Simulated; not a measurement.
Start from `OC[CH2][InH2]` and change one element to get `OC[CH2][GaH2]`.

PBE0-D4/def2-TZVP geometries, multiplicity 1. Each molecule was computed in one conformer, which needn't be the lowest.

Elements past krypton have def2 core potentials. Scalar relativity is left out up to krypton.

```json
{"property": "LUMO energy (PBE0/def2-TZVPP) / eV", "`OC[CH2][InH2]`": "-0.83"}
{"property": "size of the dipole moment (PBE/def2-TZVPP) / D", "`OC[CH2][InH2]`": "2.47"}
{"property": "HOMO energy (ωB97M-V/def2-TZVPP) / eV", "`OC[CH2][InH2]`": "-9.15"}
{"property": "LUMO energy (ωB97M-V/def2-TZVPP) / eV", "`OC[CH2][InH2]`": "0.48"}
{"property": "HOMO–LUMO gap (PBE/def2-TZVPP) / eV", "`OC[CH2][InH2]`": "4.30"}
{"property": "HOMO–LUMO gap (PBE0/def2-TZVPP) / eV", "`OC[CH2][InH2]`": "6.15"}
```

Question: Give the same properties after the change, and the shifts. (Estimate.)

Answer: the program gave:
```csv
property,`OC[CH2][GaH2]`,shift
LUMO energy (PBE0/def2-TZVPP) / eV,-0.34,0.49
size of the dipole moment (PBE/def2-TZVPP) / D,2.91,0.44
HOMO energy (ωB97M-V/def2-TZVPP) / eV,-9.47,-0.32
LUMO energy (ωB97M-V/def2-TZVPP) / eV,1.22,0.74
HOMO–LUMO gap (PBE/def2-TZVPP) / eV,4.92,0.62
HOMO–LUMO gap (PBE0/def2-TZVPP) / eV,6.93,0.78
```

With PBE0 the HOMO falls by 0.29 eV and the LUMO rises by 0.49 eV, so the gap widens by about 0.78 eV. PBE moves the HOMO by -0.23 eV and ωB97M-V by -0.32 eV. Dipoles are sizes alone; their direction can turn.

Positive LUMOs are unbound, so they and the gaps depend on the basis.

Wall times of runs on species here (11 atoms): PBE0-D4/def2-TZVPP single point (2 runs), 1.9 to 2.7 s each; B97M-V/def2-TZVPP single point (2 runs), 4.5 to 9.5 s each; wB97M-V/def2-TZVPP single point (2 runs), 7 to 11 s each; PBE0-D4/def2-TZVP relaxation (2 runs), 27 to 39 s each; PBE0-D4/def2-TZVP vibrational analysis (2 runs), 1.8 to 2.3 min each. They ran on 4 threads of Arm Neoverse V2 or Intel Xeon Platinum 8488C. The hosts were shared, and the program was a development build.
